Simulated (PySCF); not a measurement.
A PySCF script (with the pyscf-properties extension) for the NMR shieldings of `CC#C[B@H-]1[Cl+][Ga@H-]([CH3])[Cl+]1`, C$_{4}$H$_{8}$BCl$_{2}$Ga, on a GFN2-xTB geometry:

```python
import basis_set_exchange as bse
import numpy as np
from pyscf import gto, dft
from pyscf.prop import nmr

atoms = """
C    -3.951666   -0.373337   -0.813851
C    -2.604413    0.151375   -0.826798
C    -1.487803    0.602242   -0.845441
B    -0.058511    1.135900   -0.834739
Cl    1.161817   -0.302985   -1.179801
Ga    1.843336   -0.233037    1.005182
C     3.784748    0.303820    1.168891
Cl    0.442774    1.577937    0.962408
H    -4.467506   -0.103469   -1.735105
H    -3.928075   -1.459407   -0.725122
H    -4.500919    0.039151    0.032382
H     0.202418    2.042100   -1.541228
H     1.069358   -1.366418    1.753351
H     4.463244   -0.486475    0.838611
H     4.061556    0.567817    2.192013
H     3.962042    1.181212    0.537837
"""
names = dict.fromkeys(["C", "B", "Cl", "Ga", "H"], "pcSseg-1")
basis = {el: gto.basis.parse(bse.get_basis(n, elements=[el], fmt="nwchem")) for el, n in names.items()}
mol = gto.M(atom=atoms, basis=basis, charge=0, verbose=0)
mf = dft.RKS(mol, xc="PBE0")
mf.grids.level = 2
mf.grids.alignment = dft.numint.BLKSIZE   # the property module wants whole blocks of grid points
mf.conv_tol = 1e-9
mf.kernel()

calc = nmr.RKS(mf)   # GIAO
C = mf.mo_coeff
Co = C[:, mf.mo_occ > 0]
resp = mf.gen_response(singlet=True, hermi=2)
def vind(x):   # induced exchange potential for any number of trial vectors
    d = np.einsum("pi,xij,qj->xpq", C, 2 * x.reshape(-1, C.shape[1], Co.shape[1]), Co, optimize=True)
    return np.einsum("xpq,pi,qj->xij", resp(d - d.transpose(0, 2, 1)), C, Co, optimize=True).ravel()
mo1, _ = nmr.rhf.solve_mo1(calc, with_cphf=vind)
sigma = calc.kernel(mo1)
for i, s in enumerate(sigma):   # ppm
    print("%2d %-2s %9.2f" % (i, mol.atom_pure_symbol(i), np.trace(s) / 3))
```

Question: What does it print?

Answer: 
```
 0 C     180.67
 1 C      73.23
 2 C      94.36
 3 B     105.47
 4 Cl    879.57
 5 Ga   1401.16
 6 C     184.19
 7 Cl    878.57
 8 H      29.57
 9 H      29.54
10 H      29.54
11 H      27.63
12 H      25.80
13 H      31.21
14 H      31.22
15 H      31.00
```

These numbers come from an equivalent density-fitted implementation of the same equations, which agrees with the script to about 0.01 ppm for H and up to a few tenths of a ppm for heavy atoms, so last digits may differ.

Relativistic effects, spin–orbit coupling among them, are left out; they matter for Ga and for the light atoms bonded to it.

Size and cost of the density-fitted run: 214 basis functions, 79 s wall time on 1 thread of an Arm Neoverse N1, shared host; peak memory 1.1 GiB.
